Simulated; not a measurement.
Reaction (substitution at a C–C bond): `FCC([SiH3])Br` + H–F → `FC([SiH3])Br` + fluoromethane

Computed with an electronic-structure code on PBE0-D4/def2-TZVP structures; ΔE is electronic, products minus reactants. CBS: MP2 limit from def2 TZ/QZ plus the TZ coupled-cluster correction, frozen cores. This one scheme is used for every species. DFT in def2-TZVPP. B3LYP here is the variant with VWN-RPA as its local correlation; programs differ in this. For Br outer-core shells are correlated without core-valence functions, which leaves a few kJ/mol of doubt a bond. Scalar relativity is left out up to krypton. One conformer a species, not always the lowest.

Q: Is it downhill or uphill in electronic energy at CCSD(T)/CBS, and by how much? (An estimate is asked.)

A: The calculation gave: Uphill: ΔE = +19.3 kcal/mol.

Q: What do these levels give: B3LYP-D4, PBE0, B3LYP, HF/def2-TZVPP, HF/CBS(def2), CCSD/CBS(def2)? (An estimate is asked.)

A: Computed: B3LYP-D4 14.2, PBE0 15.3, B3LYP 11.9, HF/def2-TZVPP 13.2, HF/CBS(def2) 13.0, CCSD/CBS(def2) 18.9 kcal/mol.

Largest T1 diagnostic among the species: 0.010.

From PBE to PBE0 (25 % exact exchange), in def2-TZVPP and without D4, ΔE moves by +2.1 kcal/mol. The D4 term adds +2.3 kcal/mol with B3LYP and +1.3 kcal/mol with PBE0; it sums over pairs of atoms, weighted by their polarisabilities, and B3LYP, whose exchange is more repulsive, gets the larger term.

Wall times of runs on species here (2 to 11 atoms): PBE0-D4/def2-TZVPP single point (4 runs), 0.15 to 9 s each on 2 to 4 threads; PBE0-D4/def2-TZVP relaxation (4 runs), 0.76 to 22 s each on 2 to 4 threads, plus one NVIDIA H100 GPU for one of the runs. They ran on AMD EPYC 7R13 or Arm Neoverse V1 (where recorded). Some hosts and some GPUs were shared, and the program was a development build.
